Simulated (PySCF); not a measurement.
An unknown shows these calculated signals:

¹H NMR (400 MHz, computed): δ 7.80 (d, 2H), 7.47 (m, 2H), 7.47 (m, 1H), 4.84 (t, 2H), 4.55 (t, 2H), -0.48 (br s, 2H).

¹³C{¹H} NMR (computed): δ 141.8 (CH), 135.0 (C), 134.8 (CH), 133.8 (CH).

PySCF 2.14.0 with density-fitted response routines calculation with geometry from PBE0-D3(BJ)/def2-SVP and NMR shieldings at PBE0/pcSseg-1/GIAO; non-relativistic Hamiltonian, equivalent nuclei averaged, a single conformation, gas phase.

Referencing at the same level of theory: ¹H (σ = 31.27 ppm), ¹³C (σ = 184.41 ppm) against TMS.

Which of these does the molecule contain: a ketone, an NH or NH2 group, a benzene ring, a Si–H bond, a tert-butyl group, an OH group?

## Answers


- A ketone: no.
- An NH or NH2 group: yes (δH -0.48 (br s)).
- A benzene ring: yes.
- A Si–H bond: yes (δH 4.84 (t)).
- A tert-butyl group: no.
- An OH group: no.

The data belong to SMILES C1=CC=C([SiH2][SiH2]N)C=C1, C$_{6}$H$_{11}$NSi$_{2}$; they needn't prove each group on their own.

Carbon signals by region: 4 in the sp2 and nitrile region (100–160 ppm).

Exchangeable OH/NH protons stand at their gas-phase positions; hydrogen bonding in a real sample shifts them, mostly to higher δ. Shifts are as computed. Against solution values, carbons near 30 ppm lie about +2 ppm off and those near 130 ppm about +5 ppm. Of 1211 compounds with measured shifts, 218 miss one by over three times the rms of a fit or turn the order of signals round; such compounds aren't used in these exercises. No couplings were computed; multiplicities are counted from neighbouring protons, with m where these are inequivalent, close in shift, in a saturated or five-membered ring or joined by F or P, and br s for small geminal =CH2 splittings.

Time and hardware: the PBE0/pcSseg-1 NMR shielding run behind this (20 atoms in its input) took 45 s of wall time on one thread of Arm Neoverse V1, with a peak memory of 1 GiB. The host was shared with other jobs, which can slow a run.
